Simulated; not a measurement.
Energy difference 2 R1 + 2 R2 + 3 R3 → 6 P1 + P2, each structure at its B3LYP-D3(BJ)/def2-SVP stationary point, reached from a drawn start (curvature not checked).
P1, H2 (SMILES [H][H]) (charge 0, multiplicity 1):
```xyz
2

H      0.0000     0.0000     0.3804
H      0.0000     0.0000    -0.3804
```
R1: HCl (SMILES Cl), charge 0, multiplicity 1.
R2: NH3 (SMILES N), charge 0, multiplicity 1.
R3: SiH4 (SMILES [SiH4]), charge 0, multiplicity 1.
P2: Cl2H8N2Si3 (SMILES [SiH3]N[Si](Cl)(Cl)N[SiH3]), charge 0, multiplicity 1.

P less R. No zero-point or thermal terms. One arrangement of each flexible species, with no search for the lowest.

Cores are frozen in the correlated methods.

Programs: an electronic-structure code (Gaussian basis) for Hartree–Fock, density functionals and correlated methods. No computed number here is a measurement.

Total energies in hartree:

```
structure  PBE/def2-TZVPP  B3LYP/def2-TZVPP  CCSD(T)/cc-pV(D+d)Z
---------  --------------  ----------------  -------------------
P1              -1.166089         -1.179798            -1.163674
R1            -460.627433       -460.836228          -460.261406
R2             -56.510747        -56.588319           -56.402647
R3            -291.721820       -291.917027          -291.399762
P2           -1902.545158      -1903.616089         -1900.629051
```

### Question
Work out the reaction energy at each level in kcal/mol (1 hartree = 627.50947 kcal/mol), and say how far PBE/def2-TZVPP lies from CCSD(T)/cc-pV(D+d)Z.

### Answer
- PBE/def2-TZVPP: 6 × (-1.166089) + (-1902.545158) − 2 × (-460.627433) − 2 × (-56.510747) − 3 × (-291.721820) = -0.099872 hartree = -62.67 kcal/mol
- B3LYP/def2-TZVPP: 6 × (-1.179798) + (-1903.616089) − 2 × (-460.836228) − 2 × (-56.588319) − 3 × (-291.917027) = -0.094702 hartree = -59.43 kcal/mol
- CCSD(T)/cc-pV(D+d)Z: 6 × (-1.163674) + (-1900.629051) − 2 × (-460.261406) − 2 × (-56.402647) − 3 × (-291.399762) = -0.083703 hartree = -52.52 kcal/mol
PBE/def2-TZVPP less CCSD(T)/cc-pV(D+d)Z: -10.15 kcal/mol. CCSD(T)/cc-pV(D+d)Z is only the level counted from, and no exact or measured value. Its double-zeta basis is small for a correlated method and smaller than the functionals' triple-zeta one, so the difference mixes the effects of method and basis.

The program is a code for electronic structure.
